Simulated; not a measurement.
All-electron atom: Co+ in [Ar] 3d7 4s1 (not the ground configuration).

All-electron calculation, Dirac Kohn-Sham, PBE, spin-unpolarised, spherical densities, point nucleus; open shells are shared between the two j in proportion to 2j + 1. Program: a radial shooting solver on a logarithmic mesh with Libxc functionals.

Energy parts (eV):
| part | energy |
|---|---|
| total | -37901.300 |
| kinetic | 38471.000 |
| electron-nucleus | -90657.046 |
| Hartree | 15894.631 |
| exchange-correlation | -1609.885 |

Orbitals (lengths in bohr, moments of r in powers of bohr; r(max) is where P^2 peaks):
\begin{tabular}{lrrrrr}
orbital & occ. & eigenvalue (eV) & <r^4> & r(max) & <1/r> \\ \hline
1s1/2 & 2 & -7600.240 & 0.00004638 & 0.03678 & 27.03 \\
2s1/2 & 2 & -907.4115 & 0.01034 & 0.2132 & 5.839 \\
2p1/2 & 2 & -788.3123 & 0.007599 & 0.1703 & 5.787 \\
2p3/2 & 4 & -773.4877 & 0.007962 & 0.1728 & 5.676 \\
3s1/2 & 2 & -111.1997 & 0.7800 & 0.6689 & 1.836 \\
3p1/2 & 2 & -75.6957 & 1.061 & 0.6738 & 1.706 \\
3p3/2 & 4 & -73.8458 & 1.113 & 0.6812 & 1.680 \\
3d3/2 & 2.8 & -17.0757 & 5.770 & 0.6671 & 1.300 \\
3d5/2 & 4.2 & -16.8810 & 5.926 & 0.6698 & 1.293 \\
4s1/2 & 1 & -12.7618 & 101.3 & 2.198 & 0.4955 \\
\end{tabular}

The highest occupied level is 4s1/2 at -12.762 eV. The density falls to 0.001 e/bohr^3 at r = 3.81 bohr. Summed over all electrons, <r^2> = 24.73 bohr^2, which gives a Langevin (diamagnetic) susceptibility term of -19.6 x 10^-6 cm^3/mol.

Run time: the run behind this took 0.13 s of wall time on one thread (processor not recorded).
